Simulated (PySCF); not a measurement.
# Assigning NMR signals

Atoms are numbered as in `[CH:1]#[C:2][Si@@H:3]1[CH2:4][CH2:5][CH:6]=[C:7]([C:8]#[N:9])[CH2:10]1`. Hydrogens are named by the atom that carries them. Ha(C4), Ha(C5), Ha(C10) are cis to C2 on the ring; Hb(C4), Hb(C5), Hb(C10) are trans to C2 on the ring.

A single conformation, in vacuum, relativity neglected. PBE0/pcSseg-1 with gauge-including orbitals; structure optimised with GFN2-xTB; PySCF 2.14.

Chemical shifts δ = σref − σ; 13C (186.93 ppm) and 1H (31.72 ppm) against TMS, all at this level.

(1) Assign these signals to the numbered atoms. 13C{1H} NMR (computed): δ 159.0, 125.1, 118.6, 105.0, 88.3, 26.5, 17.7, 11.6.

(2) Assign these signals to the numbered atoms. 1H NMR (300 MHz, computed): δ 7.15 (m, 1H), 4.49 (m, 1H), 2.73 (m, 1H), 2.19 (m, 1H), 2.11 (m, 1H), 1.98 (d, 1H), 1.70 (m, 1H), 1.16 (m, 1H), 0.77 (m, 1H).

## Answers

(1) 
| δ (ppm) | atoms | environment | reason |
| --- | --- | --- | --- |
| 159.0 | C6 | alkene CH | an sp2 carbon of a C=C bond |
| 125.1 | C8 | nitrile carbon | this is the usual window of a C≡N carbon, which has no attached hydrogen |
| 118.6 | C7 | fully substituted alkene carbon | as expected for a trigonal carbon in a double bond |
| 105.0 | C1 | terminal alkyne carbon | sp carbons lie upfield of alkene carbons because the cylindrical π system leaves one tensor component strongly shielded |
| 88.3 | C2 | alkyne carbon | sp carbons lie upfield of alkene carbons because the cylindrical π system leaves one tensor component strongly shielded |
| 26.5 | C5 | allylic sp3 CH2 | a saturated carbon with 2 carbon neighbours and no heteroatom attached |
| 17.7 | C10 | allylic sp3 CH2 bonded to Si | – |
| 11.6 | C4 | sp3 CH2 bonded to Si | an electropositive neighbour leaves it electron-rich and shielded |

(2) 
```tsv
δ (ppm)	atoms	environment	reason
7.15	H(C6)	hydrogen on an alkene CH	olefinic region
4.49	H(Si3)	hydrogen on a silicon bonded to 3 C, in a 6-membered ring	–
2.73	Hb(C5)	hydrogen on an allylic sp3 CH2	allylic position
2.19	Hb(C10)	hydrogen on an allylic sp3 CH2 bonded to Si	allylic position
2.11	Ha(C5)	hydrogen on an allylic sp3 CH2	allylic position
1.98	H(C1)	hydrogen on a terminal alkyne carbon	it lies on the axis of the triple bond, in its shielding cone
1.70	Ha(C10)	hydrogen on an allylic sp3 CH2 bonded to Si	allylic position
1.16	Ha(C4)	hydrogen on an sp3 CH2 bonded to Si	–
0.77	Hb(C4)	hydrogen on an sp3 CH2 bonded to Si	an electropositive neighbour shields it, as in TMS itself
```

Hb(C10) and Ha(C5) lie closer than the usual error of such a calculation, so a measured spectrum could show them in the other order.

Shifts are as computed. Against solution values, carbons near 30 ppm lie about +3 ppm off and those near 130 ppm about +5 ppm. Of 1309 compounds with measured shifts, 239 miss one by over three times the rms of a fit or turn the order of signals round; such compounds aren't used in these exercises. Multiplicities follow the n + 1 count of equivalent neighbours, as no J values were calculated; m marks all less simple cases, F and P coupling included.

The PBE0/pcSseg-1 NMR shielding run behind this (19 atoms in its input) needed 1.7 min of wall time on one thread of Arm Neoverse N1, with a peak memory of 1 GiB. The host was shared with other jobs, which can slow a run.
